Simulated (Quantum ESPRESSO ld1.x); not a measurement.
The table gives one normalised radial function P(r) = r R(r) of Md+ in [Rn] 5f11 6d1 7p2 (r in bohr). Method: scalar-relativistic Kohn-Sham, LDA (Slater exchange, Perdew-Zunger correlation), spin-polarised, spherical densities, point nucleus; open shells are filled with parallel spins first (spin-orbit coupling, left out, can overturn this in heavy ions); computed with ld1.x of Quantum ESPRESSO 7.5.

r,P
0.001816,0.0027
0.002958,0.0058
0.004819,0.0118
0.007851,0.0231
0.01279,0.0405
0.02083,0.0581
0.03367,0.0526
0.05485,-0.0079
0.08936,-0.0807
0.1456,-0.0064
0.2371,0.1138
0.3863,-0.0786
0.6293,-0.1010
1.017,0.2381
1.657,0.0914
2.699,-0.4273
4.397,-0.5184
7.163,-0.1997
11.67,-0.0184

Which n and l does it have? It may be an empty orbital.

Answer. n = 7, l = 1: the number of nodes gives n - l - 1 = 5, the rise at small r (about r^(l+1), flatter next to the nucleus through relativity) gives l, and the extent must fit the shell. The curve is that of 7p down; the table hardly tells the two spins apart. 7p down (empty): eigenvalue -6.715 eV, 5 radial nodes at r = 0.0524, 0.148, 0.335, 0.728, 1.81 bohr, <r> = 4.25 bohr, 90 % of the charge inside 6.21 bohr.

Timing: the run behind this took 2 s of wall time on one thread (processor not recorded).
